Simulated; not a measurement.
Q: Charge is removed step by step from the 6p (averaged over the sub-levels emptied) level of the fermium ion Fm3+, starting from [Rn] 5f11. All-electron calculation, Dirac Kohn-Sham, PBE, spin-unpolarised, spherical densities, finite nucleus; open shells are shared between the two j in proportion to 2j + 1; Fermi nuclear charge, rms radius 5.89 fm (estimated from 0.836 A^(1/3) + 0.57 fm). Program: a radial shooting solver on a logarithmic mesh with Libxc functionals. At the starting occupation the eigenvalue is -54.648 eV. Estimate the energy to remove one whole electron from this level, the eigenvalue at the end, and how far E(n) bends from a straight line.

A: Delta-SCF 61.336 eV; final eigenvalue -68.123 eV; the deviation from the straight line is -1.685 eV at 0.5 electron removed, the largest on the grid computed. Slater's transition state (half an electron removed) gives 61.312 eV. Integrating minus the eigenvalue over the occupation (Janak's theorem) gives 61.336 eV. The mean slope of the eigenvalue, de/dn, is 13.5 eV per electron.

Cost: 9 timed runs behind this needed 0.19 to 0.22 s of wall time each (median 0.2 s), on one thread (processor not recorded).
